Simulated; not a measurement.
Reactions of `NC(=O)[SiH3]`.

Gas-phase electronic energies from the program, PBE0-D4/def2-TZVP geometries. CCSD(T)/CBS adds triple-zeta CCSD(T) − MP2 to the extrapolated MP2 energy (def2 sets, frozen cores). This one scheme is used for every species. Functionals use def2-TZVPP. Elements past krypton have def2 core potentials. For Ge, Mg, Sn outer-core shells are correlated without core-valence functions, which leaves a few kJ/mol of doubt a bond. Scalar relativity is left out up to krypton. Each species was taken in one conformer, which may not be the lowest.

```csv
reaction,PBE0-D4 (eV)
`NC(=O)[SiH3]` + CH₃NH₂ → `CNC(N)=O` + SiH₄,-0.47
`NC(=O)[SiH3]` + `[NH2][Mg][OH]` → `[NH2][Mg][O][SiH3]` + `NC=O`,-1.38
`NC(=O)[SiH3]` + `NC(N)N` → `NC(N)(N)[SiH3]` + `NC=O`,0.14
`NC(=O)[SiH3]` + `[OH][GeH]([F])[CH2]Cl` → `NC(=O)[SiH2]CCl` + `[OH][GeH2][F]`,-0.10
`NC(=O)[SiH3]` + `[SnH4]` → `[SiH3][SnH3]` + `NC=O`,-0.54
```

**Question.** Give the CCSD(T)/CBS values in the same order. (Best estimate.)

**Answer.** The calculation gave: -0.40, -1.48, 0.16, -0.07, -0.51 eV.

Largest T1 diagnostic: 0.016, for `NC(=O)[SiH3]`.

Wall-clock times of runs on species here: CCSD(T)/def2-TZVPP single point (14 runs), 1 s to 3.4 min each. They ran on 2 to 4 threads of various AMD EPYC, Arm Neoverse and Intel Xeon processors (where recorded), plus one NVIDIA H100 GPU for 2 of the runs. Some shared hosts and GPUs; development build.
